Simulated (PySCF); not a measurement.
Cyclo-(H2GeCH2)2, C2H8Ge2.
Cartesian coordinates in Å at the PBE0-D3(BJ)/def2-SVP level; atoms count from 1:
```xyz
12
C2H8Ge2 angstrom
Ge    -0.3336    1.3143   -0.2856
H     -0.4749    1.8889   -1.7101
H     -0.6308    2.4224    0.7455
C      1.3723    0.3503    0.0221
Ge     0.3536   -1.3323    0.2775
H      0.6411   -2.4078   -0.7899
H      0.5075   -1.9489    1.6831
C     -1.3544   -0.3612    0.0043
H      1.9241    0.6822    0.9137
H      2.0638    0.3506   -0.8320
H     -2.0121   -0.3451    0.8854
H     -1.9411   -0.6961   -0.8631
```

The calculation used PBE0-D3(BJ)/def2-SVP geometry optimisation, gas phase (PySCF 2.14.0).

Take the most abundant isotopes and a rigid rotor. The values belong to one conformer.

(1) What are A, B and C (MHz)?

(2) Classify the top.

(3) Is it planar, by Δ = Ic − Ia − Ib?

(4) Give the other two planar moments, Paa and Pbb, and the rms extents of the mass along the axes.

(5) List the rotational levels J(Ka,Kc) to J = 3 (MHz).

## Answers

(1) Ia = 74.23, Ib = 318.75, Ic = 373.77 u·Å²; 505379 MHz·u·Å²/I gives A = 6809, B = 1585, C = 1352 MHz.

(2) A near-prolate asymmetric top. Ray's parameter κ = (2B − A − C)/(A − C) = -0.914; −1 is the prolate and +1 the oblate limit.

(3) Not planar: Δ = Ic − Ia − Ib = -19.21 u·Å². For a rigid frame Δ = −2 Σ m c², so Σ m c² = 9.60 u·Å² lies off the ab plane: 9.60 from hydrogen and 0.01 from heavier atoms. The atom farthest from that plane is 1.28 Å away.

(4) Paa = Σ m a² = (Ib + Ic − Ia)/2 = 309.15 and Pbb = Σ m b² = (Ia + Ic − Ib)/2 = 64.62 u·Å². With the mass M = 179.90 u, the rms extents √(P/M) along a, b and c are 1.31, 0.60, 0.23 Å.

(5) Above 0(0,0):
J = 1: 1(0,1) 2938, 1(1,1) 8161, 1(1,0) 8394
J = 2: 2(0,2) 8805, 2(1,2) 13802, 2(1,1) 14503, 2(2,1) 30172, 2(2,0) 30179
J = 3: 3(0,3) 17587, 3(1,3) 22260, 3(1,2) 23661, 3(2,2) 38984, 3(2,1) 39023, 3(3,1) 65688, 3(3,0) 65688

The dipole components are |μa| = 0.00 D, |μb| = 0.00 D, |μc| = 0.02 D.

No frequency check. Zero-point vibration and centrifugal distortion are left out.

Run time: the PBE0-D3(BJ)/def2-SVP geometry optimisation behind this (12 atoms in its input) took 2.9 min on one thread of Intel Xeon at 2.5 GHz, with a peak memory of 0.49 GiB. The host was shared, so the time is rough.
